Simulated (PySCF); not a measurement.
**Electron correlation in Rf(102+) (rutherfordium, charge +102)**

1s2, closed-shell 1S. All numbers are calculated (PySCF 2.14, no relativity, point nucleus, in an even-tempered Gaussian basis (15 s from 430 bohr⁻², ratio 2.2; 7 p from 650 bohr⁻², ratio 2.4; 4 d from 1900 bohr⁻², ratio 2.4; 3 f from 2900 bohr⁻², ratio 2.4; 3 g from 4400 bohr⁻², ratio 2.4)). Frozen: nothing; 2 electrons correlated; the 11 highest virtual orbitals of each spin left out.

With two correlated electrons CCSD is exact within the correlated space (frozen core and kept virtual orbitals).

| level | correlation energy (mhartree) |
| --- | --- |
| CCSD | -45.87 |

Diagnostics: T1 = 2.0e-07, D1 = 0.0000, largest double amplitude 0.000.

A non-relativistic calculation at this Z misses sizeable relativistic shifts.

Cost of the coupled-cluster step: about 7 core-seconds, for 2 correlated electrons.

At this charge a non-relativistic calculation is a model, useful for the Z dependence of the correlation energy.
